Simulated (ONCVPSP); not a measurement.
**Pseudopotential generation for Er (Z = 68): ONCV, PBE, scalar-relativistic.**

Input for ONCVPSP 4.0.1:

```
# ATOM AND REFERENCE CONFIGURATION
# atsym  z   nc   nv     iexc    psfile
  Er 68.00    9    5        4      upf
#
#   n    l    f
    1    0    2.00
    2    0    2.00
    2    1    6.00
    3    0    2.00
    3    1    6.00
    3    2   10.00
    4    0    2.00
    4    1    6.00
    4    2   10.00
    4    3   12.00
    5    0    2.00
    5    1    6.00
    6    0    1.75
    6    1    0.25
#
# PSEUDOPOTENTIAL AND OPTIMIZATION
# lmax
    3
#
#   l,   rc,      ep,       ncon, nbas, qcut
    0    2.10    0.00    3    6    7.00
    1    2.50    0.00    5   10    6.00
    2    2.75    0.31    4    8    4.00
    3    0.90    0.00    4    8   19.70
#
# LOCAL POTENTIAL
# lloc, lpopt,  rc(5),   dvloc0
    4    4    0.65    3.00
#
# VANDERBILT-KLEINMAN-BYLANDER PROJECTORs
# l, nproj, debl
    0    2    1.50
    1    2    3.00
    2    2    1.30
    3    2    2.50
#
# MODEL CORE CHARGE
# icmod, fcfact, rcfact
    1    0.25    0.00
#
# LOG DERIVATIVE ANALYSIS
# epsh1, epsh2, depsh
   -3.00    5.00    0.02
#
# OUTPUT GRID
# rlmax, drl
    6.00    0.01
#
# TEST CONFIGURATIONS
# ncnf
    4
# nvcnf
#   n    l    f
    5
    4    3   12.00
    5    0    2.00
    5    1    6.00
    6    0    2.00
    6    1    0.00
#
    5
    4    3   12.00
    5    0    2.00
    5    1    6.00
    6    0    1.00
    6    1    0.00
#
    5
    4    3   12.00
    5    0    2.00
    5    1    6.00
    6    0    0.00
    6    1    0.00
#
    6
    4    3   11.00
    5    0    2.00
    5    1    6.00
    6    0    1.00
    6    1    0.00
    5    2    1.00
#
```

Command:

```bash
oncvpsp.x < Er.dat > Er.out
```

The program printed (shortened: citation, most of the input echo, consistency checks and plot data are left out):

```
ONCVPSP  (Optimized Norm-Conservinng Vanderbilt PSeudopotential)
scalar-relativistic version 4.0.1

#   n    l    f        energy (Ha)
    1    0    2.00    -2.1085845E+03
    2    0    2.00    -3.5424218E+02
    2    1    6.00    -3.1328528E+02
    3    0    2.00    -7.9382821E+01
    3    1    6.00    -6.6926426E+01
    3    2   10.00    -5.1346689E+01
    4    0    2.00    -1.5669748E+01
    4    1    6.00    -1.1574132E+01
    4    2   10.00    -6.0908688E+00
    4    3   12.00    -1.2973484E-01
    5    0    2.00    -1.9208444E+00
    5    1    6.00    -9.8446086E-01
    6    0    1.75    -1.4928140E-01
    6    1    0.25    -4.8401195E-02

Reference configufation results
  iterations    43
  all-electron total energy (Ha)   -1.30863445D+04

Begin loop to  construct optimized pseudo wave functions
and semi-local pseudopoentials for all angular momenta

Calculating optimized projector #   1

 for l=   0

    Fraction of norm inside rc  0.960228
    Optimizing pswf for qcut=   7.00 a_B^-1,  ecut=  24.51 Ha
    Residual kinetic energy error=  1.22D-07 Ha

    Energy error per electron        Cutoff
         Ha          eV             Ha
         0.01000     0.27211       10.12
         0.00100     0.02721       13.83
         0.00010     0.00272       16.73
         0.00001     0.00027       19.03

Calculating optimized projector #   2

 for l=   0

    Fraction of norm inside rc  0.057467
    Optimizing pswf for qcut=   7.00 a_B^-1,  ecut=  24.51 Ha
    Residual kinetic energy error=  1.39D-08 Ha

    Energy error per electron        Cutoff
         Ha          eV             Ha
         0.01000     0.27211        6.27
         0.00100     0.02721       12.15
         0.00010     0.00272       15.92
         0.00001     0.00027       18.84

Calculating optimized projector #   1

 for l=   1

    Fraction of norm inside rc  0.950831
    Optimizing pswf for qcut=   6.00 a_B^-1,  ecut=  18.01 Ha
    Residual kinetic energy error=  1.38D-07 Ha

    Energy error per electron        Cutoff
         Ha          eV             Ha
         0.01000     0.27211        6.34
         0.00100     0.02721        8.27
         0.00010     0.00272        9.86
         0.00001     0.00027       11.42

Calculating optimized projector #   2

 for l=   1

    Fraction of norm inside rc  0.029748
    Optimizing pswf for qcut=   6.00 a_B^-1,  ecut=  18.01 Ha
    Residual kinetic energy error=  7.13D-08 Ha

    Energy error per electron        Cutoff
         Ha          eV             Ha
         0.01000     0.27211        3.66
         0.00100     0.02721        5.94
         0.00010     0.00272        7.73
         0.00001     0.00027        9.33

WARNING wellstate: moderately localized bound state found for n= 5 l=  2
WARNING scattering state with energy  0.05000000
WARNING will be used for the first projector

   Wellstate for l =  2  n =  6
     eigenvalue =   0.0500
     asymptotic potential =   0.5500
     half-point radius = 24.4489

   Wellstate for l =  2  n =  7
     eigenvalue =   1.3500
     asymptotic potential =   1.8500
     half-point radius =  5.1859

Calculating optimized projector #   1

 for l=   2

    Fraction of norm inside rc  0.092659
    Optimizing pswf for qcut=   4.00 a_B^-1,  ecut=   8.00 Ha
    Residual kinetic energy error=  5.29D-05 Ha

    Energy error per electron        Cutoff
         Ha          eV             Ha
         0.01000     0.27211        3.77
         0.00100     0.02721        5.88
         0.00010     0.00272        7.53
         0.00001     0.00027       19.92

Calculating optimized projector #   2

 for l=   2

    Fraction of norm inside rc  0.193184
    Optimizing pswf for qcut=   4.00 a_B^-1,  ecut=   8.00 Ha
    Residual kinetic energy error=  2.51D-03 Ha

    Energy error per electron        Cutoff
         Ha          eV             Ha
         0.01000     0.27211        6.75
         0.00100     0.02721        9.23
         0.00010     0.00272       22.53
         0.00001     0.00027       37.53

   Wellstate for l =  3  n =  6
     eigenvalue =   2.3703
     asymptotic potential =   2.8703
     half-point radius =  3.4413

Calculating optimized projector #   1

 for l=   3

    Fraction of norm inside rc  0.678814
    Optimizing pswf for qcut=  19.70 a_B^-1,  ecut= 194.14 Ha
    Residual kinetic energy error=  7.17D-05 Ha

    Energy error per electron        Cutoff
         Ha          eV             Ha
         0.01000     0.27211      141.38
         0.00100     0.02721      161.74
         0.00010     0.00272      184.08

Calculating optimized projector #   2

 for l=   3

    Fraction of norm inside rc  0.040208
    Optimizing pswf for qcut=  19.70 a_B^-1,  ecut= 194.14 Ha
    Residual kinetic energy error=  1.73D-06 Ha

    Energy error per electron        Cutoff
         Ha          eV             Ha
         0.01000     0.27211      122.41
         0.00100     0.02721      148.13
         0.00010     0.00272      168.43
         0.00001     0.00027      183.67

Construct Vanderbilt / Kleinmman-Bylander projectors

B matrix Hermiticity error, ll=   0
   1   2    1.5031E-04

  Orthonormal projector coefficients  2.1532E+01  1.2156E+00

B matrix Hermiticity error, ll=   1
   1   2    4.2030E-05

  Orthonormal projector coefficients  1.4578E+01  5.9708E-01

B matrix Hermiticity error, ll=   2
   1   2    2.9156E-05

  Orthonormal projector coefficients  7.2137E+00 -1.4457E+00

B matrix Hermiticity error, ll=   3
   1   2   -5.2553E-04

  Orthonormal projector coefficients -2.7665E+01 -6.7283E+00

Model core correction analysis
  based on d2Exc/dn_idn_j

d2excae - all-electron derivatives

   -1.941319D-02   -1.204058D-02   -8.965961D-03   -7.915113D-04
   -2.875712D-04
   -1.203324D-02   -2.603774D-02   -2.254656D-02   -1.229096D-03
   -6.035105D-04
   -8.957635D-03   -2.256991D-02   -2.301214D-02   -1.536678D-03
   -4.677960D-04
   -8.719717D-04   -1.405349D-03   -2.001023D-03   -8.909353D-04
   -4.678019D-05
   -3.099694D-04   -6.459798D-04   -5.895156D-04   -1.212534D-04
   -2.024654D-05

d2excps - pseudofunction derivatives with no core correction

   -3.888948D-02   -1.833723D-02   -1.221725D-02   -1.231343D-03
   -4.352363D-04
   -1.833003D-02   -2.505577D-02   -2.221445D-02   -1.217963D-03
   -5.932283D-04
   -1.220898D-02   -2.223785D-02   -2.265327D-02   -1.581551D-03
   -4.661112D-04
   -1.311901D-03   -1.394464D-03   -2.046559D-03   -8.969431D-04
   -4.831477D-05
   -4.576625D-04   -6.357558D-04   -5.880046D-04   -1.229084D-04
   -2.042844D-05

rms 2nd derivative error    4.388686E-03

Polynomial model core charge

d2excps - pseudofunction derivatives with core correction

   -2.586296D-02   -1.416062D-02   -1.022445D-02   -9.163916D-04
   -3.393616D-04
   -1.415334D-02   -2.245347D-02   -2.059145D-02   -1.041925D-03
   -5.193539D-04
   -1.021615D-02   -2.061476D-02   -2.163542D-02   -1.475149D-03
   -4.207935D-04
   -9.968381D-04   -1.218194D-03   -1.939589D-03   -8.823087D-04
   -4.327108D-05
   -3.617569D-04   -5.618237D-04   -5.425362D-04   -1.177742D-04
   -1.833491D-05

rms 2nd derivative error    1.746732E-03

Pseudoatom total energy -193.716852

Diagnostic tests using Vanderbilt-Kleinman-Bylander pseudopotentials
  1 or more projectors used as specified by nproj input data

   l    rcore       rmatch      e in        delta e   norm test  slope test

   0   2.1000063   2.1637671  -1.9208444   0.0000014   1.0001577   1.0001489
   0   2.1000063   2.1637671  -0.1492814   0.0000017   1.0000271   1.0000176

   1   2.5128122   2.5891066  -0.9844609   0.0000013   1.0001237   1.0001231
   1   2.5128122   2.5891066  -0.0484012   0.0000006   1.0000184   1.0000146

   2   2.7652074   2.8491651   0.0500000  -0.0000001   1.0000447   1.0000447
   2   2.7652074   2.8491651   1.3500000   0.0000206   0.9999311   0.9999311

   3   0.9034525   0.9308833  -0.1297348   0.0000586   1.0003741   1.0002799
   3   0.9034525   0.9308833   2.3702652  -0.0000448   1.0007906   1.0007906

 Testing for bound ghosts
   n   l    E NL Schr. Eq   E Basis Diag.   E Cutoff

       0                      -12.512085     29.24  WARNING - GHOST(-)
   1   0       -1.920843       -1.920699     29.24
   2   0       -0.149280       -0.113770     29.24

       1                       -2.360569     79.50  WARNING - GHOST(-)
   2   1       -0.984460       -0.984445     79.50
   3   1       -0.048401       -0.003690     79.50

   3   2       -0.043816       -0.037861     45.12

   4   3       -0.129676       -0.111836    475.94

 Testing for highly-localized positive-energy ghosts
       l    <radius>/rc     E Basis Diag.   E Cutoff

       2        0.208624        1.245364     45.12  WARNING - GHOST(+)

Test configuration 0

   n   l     f        eae           eps        diff
   1   0  2.0000-2108.58446640
   2   0  2.0000 -354.24218207
   2   1  6.0000 -313.28528345
   3   0  2.0000  -79.38282067
   3   1  6.0000  -66.92642645
   3   2 10.0000  -51.34668897
   4   0  2.0000  -15.66974800
   4   1  6.0000  -11.57413161
   4   2 10.0000   -6.09086877
   4   3 12.0000   -0.12973484   -0.12967625    5.86D-05
   5   0  2.0000   -1.92084436   -1.92084300    1.36D-06
   5   1  6.0000   -0.98446086   -0.98445955    1.31D-06
   6   0  1.7500   -0.14928140   -0.14927969    1.71D-06
   6   1  0.2500   -0.04840120   -0.04840058    6.18D-07

    Total energies and differences
      AE_ref= -1.30863445D+04  AE_tst= -1.30863445D+04  dif=  0.00D+00
      PS_ref= -1.93716852D+02  PS_tst= -1.93716852D+02  dif=  0.00D+00
      PSP excitation error=  0.00D+00

Test configuration 1

   n   l     f        eae           eps        diff
   1   0  2.0000-2108.56997619
   2   0  2.0000 -354.22780503
   2   1  6.0000 -313.27089243
   3   0  2.0000  -79.36861949
   3   1  6.0000  -66.91222212
   3   2 10.0000  -51.33246577
   4   0  2.0000  -15.65544984
   4   1  6.0000  -11.55980146
   4   2 10.0000   -6.07649350
   4   3 12.0000   -0.11525825   -0.11518377    7.45D-05
   5   0  2.0000   -1.90586348   -1.90591964   -5.62D-05
   5   1  6.0000   -0.96958197   -0.96962067   -3.87D-05
   6   0  2.0000   -0.14079523   -0.14079841   -3.18D-06

    Total energies and differences
      AE_ref= -1.30863445D+04  AE_tst= -1.30863697D+04  dif= -2.52D-02
      PS_ref= -1.93716852D+02  PS_tst= -1.93741846D+02  dif= -2.50D-02
      PSP excitation error= -1.76D-04

Test configuration 2

   n   l     f        eae           eps        diff
   1   0  2.0000-2108.81267531
   2   0  2.0000 -354.46951302
   2   1  6.0000 -313.51273759
   3   0  2.0000  -79.60899947
   3   1  6.0000  -67.15262835
   3   2 10.0000  -51.57299506
   4   0  2.0000  -15.89635261
   4   1  6.0000  -11.80091098
   4   2 10.0000   -6.31788778
   4   3 12.0000   -0.35717250   -0.35712042    5.21D-05
   5   0  2.0000   -2.15041542   -2.15024763    1.68D-04
   5   1  6.0000   -1.21359491   -1.21353065    6.43D-05
   6   0  1.0000   -0.33288333   -0.33285224    3.11D-05

    Total energies and differences
      AE_ref= -1.30863445D+04  AE_tst= -1.30861342D+04  dif=  2.10D-01
      PS_ref= -1.93716852D+02  PS_tst= -1.93507180D+02  dif=  2.10D-01
      PSP excitation error=  6.45D-04

Test configuration 3

   n   l     f        eae           eps        diff
   1   0  2.0000-2109.09845160
   2   0  2.0000 -354.75338343
   2   1  6.0000 -313.79680787
   3   0  2.0000  -79.89071923
   3   1  6.0000  -67.43438579
   3   2 10.0000  -51.85494456
   4   0  2.0000  -16.17887930
   4   1  6.0000  -12.08374539
   4   2 10.0000   -6.60113079
   4   3 12.0000   -0.64079225   -0.64089197   -9.97D-05
   5   0  2.0000   -2.43733298   -2.43687647    4.57D-04
   5   1  6.0000   -1.49837170   -1.49817104    2.01D-04

    Total energies and differences
      AE_ref= -1.30863445D+04  AE_tst= -1.30856947D+04  dif=  6.50D-01
      PS_ref= -1.93716852D+02  PS_tst= -1.93067747D+02  dif=  6.49D-01
      PSP excitation error=  7.19D-04

Test configuration 4

psatom: WARNING lschvkbb convergence error n,l,iter=   4   3   3
ea(ii),et,emin,emax -1.296762E-01 -1.426439E-01 -1.426439E-01 -1.426439E-01
run_config: WARNING for fully non-local PS atom, stg. 1
 WARNING no output for configuration 5
```

Note: ghosts flagged at negative energy: s at -340.5 eV, p at -64.2 eV; GHOST(+) flagged for d at 33.9 eV. A true bound ghost makes a file unfit for plane-wave use.

The run took about 6.7 s on one core of a shared server CPU.
